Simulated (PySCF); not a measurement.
Compound: C4H10GeO3.
Bonds: C1–C2, C2–C3, C2–O4, O4–Ge5, Ge5–C6, C6–O7 (double), C6–O8. Hydrogens: H9, H10, H11 on C1; H12 on C2; H13, H14, H15 on C3; H16, H17 on Ge5; H18 on O8.

Lines to be assigned: C 1s: 290.38 (area 2), 292.02 (area 1), 294.42 (area 1) eV; O 1s: 537.31 (area 1), 538.07 (area 1), 540.15 (area 1) eV.

Level of theory: delta-SCF UKS SCAN, pcX-2 on the ionised atom, pcseg-1 elsewhere, spin-free X2C in PySCF 2.14.0. One conformer (not necessarily the lowest) at the PBE0-D3(BJ)/def2-SVP geometry, without solvent, vibrations or thermal averaging.

Q: Assign the C 1s lines to atoms.

A: 290.38 eV: C1/C3 (methyl carbon); 292.02 eV: C2 (sp3 carbon bound to oxygen); 294.42 eV: C6 (carbonyl carbon). The listed C 1s values span 4.04 eV, from C1/C3 (bonded to C and 3 H) to C6 (bonded to O (double bond), O and Ge).

Q: Assign the O 1s lines to atoms.

A: 537.31 eV: O4 (oxygen bonded to C and Ge); 538.07 eV: O7 (acid carbonyl oxygen); 540.15 eV: O8 (acid hydroxyl oxygen). Lowest listed O 1s: O4, bonded to C and Ge. Highest, 2.84 eV above it: O8, bonded to C and H. The widest gap between neighbouring values is 2.08 eV, between 538.07 and 540.15 eV.

Bonded neighbours of each site: C1/C3: C and 3 H; C2: O, 2 C and H; O4: C and Ge; C6: O (double bond), O and Ge; O7: C (double bond); O8: C and H.

Q: Express the binding energy of O 1s of O7 in atomic units and per mole.

A: 538.07 eV = 19.7737 Eh = 51916 kJ/mol.

Topologically equivalent atoms share the value of their first member; where this conformer doesn't relate them by symmetry, their own values could differ. No level of germanium is listed.

Conformer computed: `[CH3:1][CH:2]([CH3:3])[O:4][GeH2:5][C:6](=[O:7])[OH:8]`: C1–C2–O4–Ge5 -128°, C2–O4–Ge5–C6 66°, O4–Ge5–C6–O7 177°, H–O8–C6–Ge5 180°.

Timing: the PySCF run behind this (18 atoms in its input) took 85 s on one thread of Arm Neoverse V2, with a peak memory of 0.87 GiB. The host was shared with other jobs, which can slow a run.
